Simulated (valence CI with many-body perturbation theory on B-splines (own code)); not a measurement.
**E1 transitions of Ds XXVIII**

Level of theory: valence CI with perturbative core correlation (CI+MBPT): five valence electrons over a frozen Dirac-Fock core [Xe] 4f14 5d10, radial functions for each j: 7 s, 7 p, 7 d, 7 f, 4 g, 2 h, with the one-electron correlation potential Σ1, the two-electron term Σ2, the three-electron term Σ3, Breit, model QED; selected CI, second order for the rest, scaled by the run's own slope (own B-spline code, finite nucleus).

No measured spectrum was set against this ion. As an estimate, large intervals hold to a few tenths of a per cent, small ones and those within an open d or f shell to about a per cent. Core correlation moves these levels by up to 25000 cm⁻¹, and in measured spectra 5 to 20 % of such shifts remained as error; rates that hang on mixing are uncertain with them. Among the levels kept, up to 390 cm⁻¹ of a level comes from second order outside the variational space, and about a tenth of that is noise between levels of different J, which matters for small intervals. The start configuration was taken from a lighter ion of the sequence.

Lines 1 to 50 of 122 in falling wavelength, among levels below 12.584 eV, chosen from the strongest by gf and those to the six lowest levels. Wavelengths and rates use the calculated energies. Electric multipoles are in the length gauge, E1 and E2 with the static RPA response of the core. Weak lines are less certain than strong ones. Lines between different terms over intervals too small for the method are left out, as are lines whose strength nearly cancels. Where a level lies close to another of its J and parity, the split of strength between their lines is uncertain. The highest levels of a list are the least certain.

Levels are named by their leading jj configuration (3d3/2^4 stands for four electrons in 3d with j = 3/2), which in mixed levels can hold well under half, so a name can repeat and another be missing. Letters in brackets count levels of one name in rising energy.

```
λ vac (Å)                           Upper                           Lower   A (s⁻¹)  S (a.u.) with core polarisation  S without
    20700                 (5f5/2^5) J=5/2              (5f5/2^4 6s) J=3/2  2.02e+01                         5.30e-04   7.78e-04
    19200            (5f5/2^3 6s^2) J=3/2              (5f5/2^4 6s) J=5/2  5.25e+01                         7.33e-04   1.08e-03
    16930           (5f5/2^4 5f7/2) J=7/2    (5f5/2^3 5f7/2 6s) J=5/2 [a]  1.03e+01                         1.96e-04   2.86e-04
    16740          (5f5/2^4 5f7/2) J=15/2   (5f5/2^3 5f7/2 6s) J=15/2 [b]  4.15e+00                         1.54e-04   2.29e-04
    15370    (5f5/2^3 5f7/2 6s) J=3/2 [c]      (5f5/2^2 5f7/2 6s^2) J=5/2  1.13e+01                         8.07e-05   1.20e-04
    12860     (5f5/2^2 5f7/2 6s^2) J=13/2   (5f5/2^3 5f7/2 6s) J=11/2 [b]  9.13e+00                         1.34e-04   1.98e-04
    11950          (5f5/2^4 5f7/2) J=15/2   (5f5/2^3 5f7/2 6s) J=13/2 [b]  2.64e+00                         3.56e-05   5.40e-05
    11790  (5f5/2^2 5f7/2 6s^2) J=7/2 [b]    (5f5/2^3 5f7/2 6s) J=5/2 [d]  1.55e+01                         9.99e-05   1.45e-04
    11490          (5f5/2^4 5f7/2) J=11/2   (5f5/2^3 5f7/2 6s) J=11/2 [c]  3.41e+01                         3.06e-04   4.54e-04
    10750    (5f5/2^3 5f7/2 6s) J=9/2 [c]  (5f5/2^2 5f7/2 6s^2) J=7/2 [a]  2.49e+01                         1.53e-04   2.23e-04
    10520  (5f5/2^2 5f7/2 6s^2) J=7/2 [b]    (5f5/2^3 5f7/2 6s) J=5/2 [c]  1.34e+01                         6.15e-05   8.79e-05
    10340            (5f5/2^3 6s^2) J=9/2              (5f5/2^4 6s) J=7/2  1.24e-01                         6.75e-07   9.32e-07
    10280            (5f5/2^3 6s^2) J=3/2              (5f5/2^4 6s) J=3/2  1.40e+02                         3.01e-04   4.46e-04
     9839    (5f5/2^3 5f7/2 6s) J=7/2 [c]           (5f5/2^4 5f7/2) J=7/2  3.88e+01                         1.46e-04   2.12e-04
     9583           (5f5/2^4 5f7/2) J=5/2    (5f5/2^3 5f7/2 6s) J=5/2 [a]  1.14e+01                         2.96e-05   4.46e-05
     9454    (5f5/2^3 5f7/2 6s) J=9/2 [d]  (5f5/2^2 5f7/2 6s^2) J=7/2 [a]  4.55e+01                         1.90e-04   2.80e-04
     9023    (5f5/2^3 5f7/2 6s) J=5/2 [d]           (5f5/2^4 5f7/2) J=5/2  3.91e+01                         8.50e-05   1.24e-04
     8982      (5f5/2^2 5f7/2 6s^2) J=5/2    (5f5/2^3 5f7/2 6s) J=5/2 [b]  1.46e+01                         3.14e-05   4.60e-05
     8711           (5f5/2^4 5f7/2) J=7/2    (5f5/2^3 5f7/2 6s) J=7/2 [a]  4.81e+01                         1.26e-04   1.86e-04
     8616          (5f5/2^4 5f7/2) J=15/2       (5f5/2^3 5f7/2 6s) J=17/2  1.84e+01                         9.29e-05   1.39e-04
     7531      (5f5/2^2 5f7/2 6s^2) J=5/2    (5f5/2^3 5f7/2 6s) J=7/2 [b]  1.75e+02                         2.22e-04   3.27e-04
     7471           (5f5/2^4 5f7/2) J=5/2    (5f5/2^3 5f7/2 6s) J=3/2 [a]  2.68e+01                         3.31e-05   4.86e-05
     7419  (5f5/2^2 5f7/2 6s^2) J=7/2 [a]    (5f5/2^3 5f7/2 6s) J=7/2 [b]  4.31e+01                         6.94e-05   1.02e-04
     7269   (5f5/2^3 5f7/2 6s) J=11/2 [c]      (5f5/2^2 5f7/2 6s^2) J=9/2  1.24e+02                         2.82e-04   4.20e-04
     6973  (5f5/2^2 5f7/2 6s^2) J=7/2 [a]    (5f5/2^3 5f7/2 6s) J=9/2 [b]  4.21e+01                         5.63e-05   8.47e-05
     6848    (5f5/2^3 5f7/2 6s) J=3/2 [c]           (5f5/2^4 5f7/2) J=5/2  3.24e+02                         2.06e-04   3.00e-04
     6406    (5f5/2^3 5f7/2 6s) J=5/2 [d]           (5f5/2^4 5f7/2) J=7/2  3.42e+02                         2.66e-04   3.91e-04
     6247           (5f5/2^4 5f7/2) J=5/2    (5f5/2^3 5f7/2 6s) J=7/2 [a]  8.53e+01                         6.15e-05   9.24e-05
     5478          (5f5/2^4 5f7/2) J=15/2   (5f5/2^3 5f7/2 6s) J=15/2 [a]  1.49e+02                         1.93e-04   2.82e-04
     5397      (5f5/2^2 5f7/2 6s^2) J=5/2    (5f5/2^3 5f7/2 6s) J=5/2 [a]  3.51e+02                         1.63e-04   2.40e-04
     5246           (5f5/2^4 5f7/2) J=1/2              (5f5/2^4 6s) J=1/2  1.47e+02                         2.10e-05   2.95e-05
     5194      (5f5/2^2 5f7/2 6s^2) J=3/2    (5f5/2^3 5f7/2 6s) J=5/2 [a]  4.26e+02                         1.18e-04   1.71e-04
     4949           (5f5/2^4 5f7/2) J=7/2    (5f5/2^3 5f7/2 6s) J=9/2 [a]  1.54e+02                         7.38e-05   1.07e-04
     4869   (5f5/2^3 5f7/2 6s) J=13/2 [b]     (5f5/2^2 5f7/2 6s^2) J=11/2  2.77e+01                         2.21e-05   3.21e-05
     4840           (5f5/2^4 5f7/2) J=9/2    (5f5/2^3 5f7/2 6s) J=7/2 [b]  6.46e+01                         3.62e-05   5.25e-05
     4794    (5f5/2^3 5f7/2 6s) J=9/2 [d]      (5f5/2^2 5f7/2 6s^2) J=9/2  1.88e+02                         1.02e-04   1.50e-04
     4647           (5f5/2^4 5f7/2) J=9/2    (5f5/2^3 5f7/2 6s) J=9/2 [b]  2.06e+02                         1.02e-04   1.48e-04
     4520    (5f5/2^3 5f7/2 6s) J=9/2 [c]           (5f5/2^4 5f7/2) J=7/2  1.67e+02                         7.63e-05   1.13e-04
     4504      (5f5/2^2 5f7/2 6s^2) J=3/2    (5f5/2^3 5f7/2 6s) J=3/2 [a]  1.42e+02                         2.55e-05   3.73e-05
     4424  (5f5/2^2 5f7/2 6s^2) J=7/2 [b]    (5f5/2^3 5f7/2 6s) J=5/2 [b]  1.23e+02                         4.20e-05   6.04e-05
     4396      (5f5/2^2 5f7/2 6s^2) J=9/2    (5f5/2^3 5f7/2 6s) J=9/2 [a]  6.61e+02                         2.77e-04   4.09e-04
     4390          (5f5/2^4 5f7/2) J=11/2   (5f5/2^3 5f7/2 6s) J=11/2 [b]  1.07e+03                         5.34e-04   7.86e-04
     4383           (5f5/2^4 5f7/2) J=1/2    (5f5/2^3 5f7/2 6s) J=3/2 [a]  3.82e+02                         3.17e-05   4.43e-05
     4273    (5f5/2^3 5f7/2 6s) J=9/2 [d]           (5f5/2^4 5f7/2) J=7/2  1.20e+02                         4.64e-05   6.87e-05
     4167        (5f5/2^3 5f7/2 6s) J=1/2            (5f5/2^3 6s^2) J=3/2  2.24e+02                         1.60e-05   2.37e-05
     4149      (5f5/2^2 5f7/2 6s^2) J=5/2    (5f5/2^3 5f7/2 6s) J=7/2 [a]  6.06e+02                         1.28e-04   1.89e-04
     4115  (5f5/2^2 5f7/2 6s^2) J=7/2 [a]    (5f5/2^3 5f7/2 6s) J=7/2 [a]  9.93e+02                         2.73e-04   4.02e-04
     4040  (5f5/2^2 5f7/2 6s^2) J=7/2 [b]    (5f5/2^3 5f7/2 6s) J=7/2 [b]  5.61e+02                         1.46e-04   2.18e-04
     3976            (5f5/2^3 6s^2) J=5/2              (5f5/2^4 6s) J=5/2  6.55e-02                         1.22e-08   1.02e-07
     3904  (5f5/2^2 5f7/2 6s^2) J=7/2 [b]    (5f5/2^3 5f7/2 6s) J=9/2 [b]  7.72e+01                         1.81e-05   2.63e-05
```

Timing: the run behind this took 23 min of wall time on one thread of Intel Xeon at 2.3 GHz. The host was shared with other jobs, which can slow a run.
